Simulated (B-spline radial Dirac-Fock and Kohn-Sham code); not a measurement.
Form factor and incoherent scattering function of Ac¹⁹⁺

System: the Ac¹⁹⁺ ion in the configuration [Xe] 4f14 5d2.

The computed values come from an atomic code on a B-spline grid: relativistic Hartree-Fock (Dirac-Fock) wave functions, averaged over the configuration. f₀ is the Fourier transform of the spherical electron density, S the Waller-Hartree incoherent function, and s = sin θ/λ.

| s (Å⁻¹) | f₀ | S |
| --- | --- | --- |
| 0 | 70.000 | 0.000 |
| 0.05 | 69.781 | 0.190 |
| 0.1 | 69.132 | 0.744 |
| 0.15 | 68.078 | 1.621 |
| 0.2 | 66.659 | 2.759 |
| 0.25 | 64.926 | 4.089 |
| 0.3 | 62.937 | 5.543 |
| 0.35 | 60.756 | 7.065 |
| 0.4 | 58.443 | 8.611 |
| 0.45 | 56.057 | 10.153 |
| 0.5 | 53.650 | 11.678 |
| 0.6 | 48.939 | 14.644 |
| 0.7 | 44.552 | 17.479 |
| 0.8 | 40.599 | 20.146 |
| 0.9 | 37.092 | 22.604 |
| 1 | 33.991 | 24.839 |
| 1.1 | 31.238 | 26.869 |
| 1.2 | 28.781 | 28.734 |
| 1.4 | 24.613 | 32.127 |
| 1.6 | 21.311 | 35.220 |
| 1.8 | 18.772 | 38.086 |
| 2 | 16.870 | 40.751 |
| 2.5 | 13.857 | 46.503 |
| 3 | 11.780 | 50.823 |
| 3.5 | 9.884 | 53.955 |
| 4 | 8.212 | 56.320 |
| 5 | 5.979 | 59.755 |
| 6 | 4.912 | 62.144 |

f₀ starts at the number of electrons, 70, and has fallen to half at s ≈ 0.97 Å⁻¹. The sum of ⟨r²⟩ over the electrons is 11.94 bohr².
